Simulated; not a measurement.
Pulling on the Br1–Br2 bond in Br2 (multiplicity 1 held). Energies count from the point at 2.316 Å.


Restricted levels (R-, RO-) in cc, def2 and unpolarised 6-31G sets keep to the state of the molecule at rest. Active spaces are followed from rest. Levels need not reach the same state.

Cores are frozen in the correlated methods. Filled d and f shells under p-block atoms count as core.

Run with an electronic-structure code (Gaussian basis) for Hartree–Fock, density functionals and correlated methods. Values without a source in brackets are computed.

R-PBE/cc-pVTZ gives 78.83 kcal/mol for the energy at R = 9.263 Å.

### Question
How do the other levels lie against it? Give each less PBE: R-r2SCAN/cc-pVTZ, R-B3LYP/cc-pVTZ, R-wB97X-V/cc-pVTZ, R-CCSD(T)/cc-pVTZ, SC-NEVPT2 on CASSCF(14,8)/cc-pVTZ, FIC-MRCISD+Q on CASSCF(14,8)/cc-pVTZ.

### Answer
R-r2SCAN/cc-pVTZ 6.52; R-B3LYP/cc-pVTZ 9.90; R-wB97X-V/cc-pVTZ 58.84; R-CCSD(T)/cc-pVTZ -45.71; SC-NEVPT2 on CASSCF(14,8)/cc-pVTZ -29.81; FIC-MRCISD+Q on CASSCF(14,8)/cc-pVTZ -33.19 kcal/mol. 3 of 6 lie above PBE; the widest gap is to R-wB97X-V/cc-pVTZ. R-CCSD(T) falls below both multireference levels here because restricted coupled cluster turns over as the bond breaks: its value is a failure of the method, not the bond's true energy.

Doubts at one or more of the structures used: a restricted determinant that unrestricted orbitals would lower (R-PBE/cc-pVTZ, R-r2SCAN/cc-pVTZ, R-B3LYP/cc-pVTZ, R-wB97X-V/cc-pVTZ, R-CCSD(T)/cc-pVTZ); other coupled-cluster roots lie near (R-CCSD(T)/cc-pVTZ).

The program is a quantum-chemistry and plane-wave code.
